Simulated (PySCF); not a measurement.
# Molecular orbitals of ThH

ωB97X at R = 2.033 Å; basis Th ANO-RCC-VDZP, H ANO-RCC-VDZP; spin-free X2C with a Gaussian nucleus; PySCF 2.14. State: doublet, about 0.1 electrons in the 5f shell (Mulliken). Only the outer orbitals are listed, counted within each symmetry.

```
spin  orbital  occ.  ε (eV)  on Th (%)           main shells (%)
   α      14σ     1  -50.99        100                  100 Th s
   α       9π     1  -27.92        100                  100 Th p
   α      15σ     1  -27.87         98                   98 Th p
   α       9π     1  -27.73        100                  100 Th p
   α      16σ     1   -9.96         52  48 H s, 25 Th d, 17 Th s
   α      17σ     1   -6.26         99          73 Th s, 21 Th d
   α      10π     1   -6.12        100                   98 Th d
   α       5δ     0    0.21        100                   96 Th d
   α       5δ     0    0.24        100                  100 Th d
   α      10π     0    0.32        100                   92 Th d
   β      14σ     1  -50.79        101                  101 Th s
   β       9π     1  -27.74        100                  100 Th p
   β      15σ     1  -27.20         98                   98 Th p
   β       9π     1  -27.18        100                  100 Th p
   β      16σ     1   -9.83         50  50 H s, 24 Th d, 15 Th s
   β      17σ     1   -6.25         99          72 Th s, 23 Th d
   β       5δ     0    0.32        100          86 Th d, 12 Th p
   β       5δ     0    0.39        100                  100 Th d
   β      10π     0    0.44        100          82 Th d, 18 Th p
```

Which are the highest filled and the lowest empty level, where do they sit, and how wide is the gap?

Highest filled α 10π at -6.12 eV (in %: 98 Th d); lowest empty α 5δ at 0.21 eV (in %: 96 Th d); the gap at ωB97X is 6.33 eV. An empty level above zero is unbound, and its energy depends on the basis.

```json
{
 "bond order (Mayer)": "1.03",
 "⟨S²⟩": "0.774",
 "charge on Th (Mulliken, basis-dependent)": "0.04",
 "charge on Th (Löwdin, basis-dependent)": "0.32",
 "dipole moment (positive dipole means Th(−)H(+))": "-1.69 D"
}
```

Shares are Mulliken populations and can fall outside 0 to 100 %.

These are scalar-relativistic numbers at best; spin–orbit coupling would shift them, the dissociation energy most. With d or f electrons several states lie close, and the lowest PBE0 determinant need not be the measured ground state.
